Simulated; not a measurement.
# Eu(CN)3 in a box, plane waves

DFT PBE, spin-orbit coupling, plane waves, PAW, molecule in a box. The geometry was relaxed with Gaussian bases (BP86; Eu lcecp-1-SVP with ECP52, C def2-SVP, N def2-SVP).

```yaml
crystal:
  lattice:
    - [14.35, 0.0, 0.0]
    - [0.0, 15.18, 0.0]
    - [0.0, 0.0, 9.0]
  atoms:
    - { symbol: Eu, position: [0.43790105, 0.49998287, 0.5], spin: 6.0, spin_axis: [0.0, 0.0, 1.0] }
    - { symbol: C, position: [0.60418118, 0.49998221, 0.5] }
    - { symbol: "N", position: [0.68652334, 0.49998221, 0.5] }
    - { symbol: C, position: [0.35476167, 0.63611199, 0.5] }
    - { symbol: "N", position: [0.31359024, 0.70352437, 0.5] }
    - { symbol: C, position: [0.35476028, 0.36385441, 0.5] }
    - { symbol: "N", position: [0.31358885, 0.29644269, 0.5] }
basis:
  ecutwfc: 420
  ecutrho_ratio: 4
kpoints:
  mp_grid: { grid: [1, 1, 1] }
hamiltonian:
  xc: pbe
scf:
  occupations: { method: gaussian, width: 0.01 }
output:
  forces: true
  eigenvalues: true
  populations: true
  hubbard: { sites: [{ species: Eu, l: f }] }
  write_density: true
  write_potential: true
  elf: true
  volumetric_format: npy
magnetization:
  noncollinear: true
  spin_orbit: true
```

Command:
```sh
dft run input.yaml --threads 2 --pin off --max-ram 5120MiB --backend cpu --events-out ev --progress --plain --runs-dir out
```
It took 3.1 min on 2 threads of Arm Neoverse V1, on a shared host, peak memory 3.2 GiB.

Problem. How does the SCF go?

Solution. 
```
SCF iter   1: F=—  HF=-10682.354186 eV  |F-HF|=—  |Δ(HF+E_count)|=         —  Δρ=6.68e-2
preconditioner: auto → Resta (q_TF=auto, 1.449 Å⁻¹)  ε∞=1.5  [insulator: Δε(μ)=0.104 eV  Ē_g=6.581 eV  σ=0.010 eV  W_gap=1.00  n_s
spin=Noncollinear: Resta preconditioning applied to the charge; magnetization (m_x, m_y, m_z) channels mix plain (no charge-respon
SCF iter   2: F=—  HF=-10670.915806 eV  |F-HF|=—  |Δ(HF+E_count)|=    1.14e1  Δρ=2.77e-2
SCF iter   3: F=—  HF=-10672.475136 eV  |F-HF|=—  |Δ(HF+E_count)|=    1.56e0  Δρ=1.93e-2
...
SCF iter  34: F=—  HF=-10675.756913 eV  |F-HF|=—  |Δ(HF+E_count)|=   4.94e-8  Δρ=3.50e-6
SCF iter  35: F=—  HF=-10675.756913 eV  |F-HF|=—  |Δ(HF+E_count)|=   1.85e-8  Δρ=3.20e-6
SCF iter  36: F=—  HF=-10675.756913 eV  |F-HF|=—  |Δ(HF+E_count)|=   1.54e-8  Δρ=5.88e-6
SCF iter  37: F=—  HF=-10675.756913 eV  |F-HF|=—  |Δ(HF+E_count)|=   1.09e-9  Δρ=4.33e-6
SCF iter  38: F=-10675.756913 eV  HF=-10675.756913 eV  |F-HF|=5.44e-9  |Δ(HF+E_count)|=   9.01e-9  Δρ=6.04e-7
```

Problem. Which levels lie next to the highest filled one (eV, counted from it)?

Solution. Filled: -0.60, -0.58, -0.48, -0.44, -0.42, -0.40, -0.32, -0.26, -0.12, 0.00. Empty: 0.00, 3.69, 3.85, 3.96, 3.98, 4.03, 4.12, 4.13.

Problem. How is the f shell of Eu1 filled?

Solution. Natural occupations, full = 1; spinor: 0.00, 0.00, 0.00, 0.01, 0.01, 0.01, 0.02, 0.69, 0.72, 1.00, 1.00, 1.00, 1.00, 1.00; in all 6.45 e. Spin moment (0.00, 0.00, 6.29) μB, orbital moment (0.00, 0.00, -1.10) μB.

Problem. What forces are left at this geometry, relaxed with Gaussian bases (eV/Å)?

Solution. 
```
Eu  -0.01  0.00  0.00
C    1.23  0.00  0.00
N   -0.98  0.00  0.00
C   -0.61  1.06  0.00
N    0.49 -0.85  0.00
C   -0.61 -1.06  0.00
N    0.49  0.85  0.00
```

The open shells may stand above their lowest state.

Some levels are partly filled under the smearing.

The forces come from the other functional as well as from the basis.

A frequency check found unstable modes (1, the lowest at -34 cm⁻¹), so the relaxed geometry is a saddle point, or these are noise. An lcecp potential fixes the number of 4f electrons, so in runs with it no electron can move into or out of that shell.
